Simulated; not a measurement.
The numbers below are computed, except where a source is named.
Cm, 96 electrons, occupied as [Hg] 5f7 6p5 6d1 7s2 6f1 (not the ground configuration). Level of theory: scalar-relativistic Kohn-Sham, LDA (Slater exchange, Perdew-Zunger correlation), spin-polarised, spherical densities, finite nucleus; open shells are filled with parallel spins first (spin-orbit coupling, left out, can overturn this in heavy ions); Fermi nuclear charge, rms radius 5.8153 fm (a radial shooting solver on a logarithmic mesh with Libxc functionals).

Unscreened Slater integrals over Kohn-Sham orbitals (hartree). They are taken over the spin-up orbitals.

| integral | value |
|---|---|
| F0(6f,6f) | 0.055756 |
| F2(6f,6f) | 0.031346 |
| F4(6f,6f) | 0.021082 |
| F6(6f,6f) | 0.015667 |
| F0(6f,6d) | 0.069755 |
| F2(6f,6d) | 0.0041499 |
| F4(6f,6d) | 0.00086841 |
| G1(6f,6d) | 0.00067717 |
| G3(6f,6d) | 0.00040996 |
| G5(6f,6d) | 0.00028731 |
| F0(6f,7s) | 0.069683 |
| G3(6f,7s) | 0.00095352 |
| F0(6f,5f) | 0.069849 |
| F2(6f,5f) | 0.0010536 |
| F4(6f,5f) | 0.00012210 |
| F6(6f,5f) | 5.5802e-05 |
| G0(6f,5f) | 6.9628e-05 |
| G2(6f,5f) | 6.9996e-05 |
| G4(6f,5f) | 5.2136e-05 |
| G6(6f,5f) | 4.0016e-05 |
| F0(6d,6d) | 0.35612 |
| F2(6d,6d) | 0.18779 |
| F4(6d,6d) | 0.12464 |
| F0(6d,7s) | 0.30075 |
| G2(6d,7s) | 0.11267 |
| F0(6d,5f) | 0.44162 |
| F2(6d,5f) | 0.14388 |
| F4(6d,5f) | 0.076173 |
| G1(6d,5f) | 0.079531 |
| G3(6d,5f) | 0.060504 |
| G5(6d,5f) | 0.045842 |
| F0(7s,7s) | 0.27138 |
| F0(7s,5f) | 0.34160 |
| G3(7s,5f) | 0.020958 |
| F0(5f,5f) | 0.76599 |
| F2(5f,5f) | 0.38037 |
| F4(5f,5f) | 0.24799 |
| F6(5f,5f) | 0.18190 |

Derived for the open shells (J is the average intra-shell exchange parameter used in DFT+U). 5f: F4/F2 = 0.652, F6/F2 = 0.478, J = (286 F2 + 195 F4 + 250 F6)/6435 = 0.03149 hartree. 6d: Racah B = F2/49 - 5 F4/441 = 0.002419 hartree, C = 35 F4/441 = 0.009892 hartree, C/B = 4.09, F4/F2 = 0.664, J = (F2 + F4)/14 = 0.02232 hartree. 6f: F4/F2 = 0.673, F6/F2 = 0.500, J = (286 F2 + 195 F4 + 250 F6)/6435 = 0.002641 hartree.

Timing: the run behind this took 0.35 s on one thread (processor not recorded).
